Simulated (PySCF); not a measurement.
Geometry:
| atom | x (Å) | y (Å) | z (Å) |
| --- | --- | --- | --- |
| B1 | 0.286 | 0.219 | -1.835 |
| Si2 | -0.197 | 0.833 | 0.886 |
| B3 | 1.400 | 0.531 | -0.431 |
| B4 | 1.169 | -1.149 | -1.046 |
| B5 | -0.642 | -1.255 | -1.343 |
| B6 | 0.905 | -0.886 | 0.730 |
| B7 | 0.047 | 1.593 | -0.877 |
| B8 | -0.989 | -0.996 | 0.420 |
| B9 | 0.143 | -2.151 | -0.119 |
| B10 | -1.245 | 0.376 | -0.867 |
| H11 | 0.467 | 0.428 | -3.012 |
| C12 | -0.527 | 1.692 | 2.515 |
| H13 | -0.449 | 0.981 | 3.350 |
| H14 | -1.541 | 2.119 | 2.504 |
| H15 | 0.193 | 2.509 | 2.666 |
| H16 | 2.525 | 0.967 | -0.359 |
| H17 | 2.116 | -1.638 | -1.619 |
| H18 | -1.297 | -1.838 | -2.177 |
| H19 | 1.566 | -1.117 | 1.720 |
| H20 | 0.033 | 2.756 | -1.198 |
| H21 | -1.900 | -1.321 | 1.150 |
| H22 | 0.175 | -3.338 | 0.085 |
| H23 | -2.378 | 0.676 | -1.163 |

Total charge -1.

Geometry: PBE0-D3(BJ)/def2-SVP; GIAO shifts from PySCF 2.14, gas phase, non-relativistic, averaged over equivalent atoms.

At wB97X-D/pcSseg-1 (254 basis functions, 90 s wall time on 1 thread of an Intel Xeon Platinum 8488C, shared host):
```tsv
atoms	δ (ppm)
B9	6.1
B7	-17.7
B4/B5	-25.4
B3/B10	-25.4
B1	-34.8
B6/B8	-39.4
Si2	-67.8
H22	4.69
H20	3.10
H17/H18	1.28
H16/H23	1.22
H11	0.60
H19/H21	0.40
H13/H14/H15	0.12
C12	-12.5
```

References, each an isolated molecule treated in the same way: BF3·OEt2 for ¹¹B (101.61 ppm); TMS for ²⁹Si (352.93 ppm) and ¹H (31.38 ppm) and ¹³C (184.54 ppm).

**Question.** Estimate the result of repeating the calculation with PBE0/pcSseg-1.

**Answer.** 
```json
{"atoms": "B9", "δ at PBE0/pcSseg-1": "7.1", "change": "+1.0"}
{"atoms": "B7", "δ at PBE0/pcSseg-1": "-17.1", "change": "+0.6"}
{"atoms": "B4/B5", "δ at PBE0/pcSseg-1": "-25.8", "change": "-0.4"}
{"atoms": "B3/B10", "δ at PBE0/pcSseg-1": "-25.8", "change": "-0.4"}
{"atoms": "B1", "δ at PBE0/pcSseg-1": "-35.2", "change": "-0.4"}
{"atoms": "B6/B8", "δ at PBE0/pcSseg-1": "-40.0", "change": "-0.6"}
{"atoms": "Si2", "δ at PBE0/pcSseg-1": "-70.2", "change": "-2.4"}
{"atoms": "H22", "δ at PBE0/pcSseg-1": "4.70", "change": "+0.01"}
{"atoms": "H20", "δ at PBE0/pcSseg-1": "3.15", "change": "+0.05"}
{"atoms": "H17/H18", "δ at PBE0/pcSseg-1": "1.32", "change": "+0.04"}
{"atoms": "H16/H23", "δ at PBE0/pcSseg-1": "1.25", "change": "+0.03"}
{"atoms": "H11", "δ at PBE0/pcSseg-1": "0.60", "change": "+0.00"}
{"atoms": "H19/H21", "δ at PBE0/pcSseg-1": "0.43", "change": "+0.03"}
{"atoms": "H13/H14/H15", "δ at PBE0/pcSseg-1": "0.18", "change": "+0.06"}
{"atoms": "C12", "δ at PBE0/pcSseg-1": "-12.3", "change": "+0.2"}
```

Scale: ¹¹B (100.73 ppm) against BF3·OEt2; ²⁹Si (351.99 ppm), ¹H (31.27 ppm), ¹³C (184.41 ppm) vs TMS (reference shieldings calculated alike).

The largest change is at Si2 (silicon bonded to C, 5 B). Cost: 254 basis functions, 100 s wall time on 1 thread of an Intel Xeon Platinum 8488C, shared host.
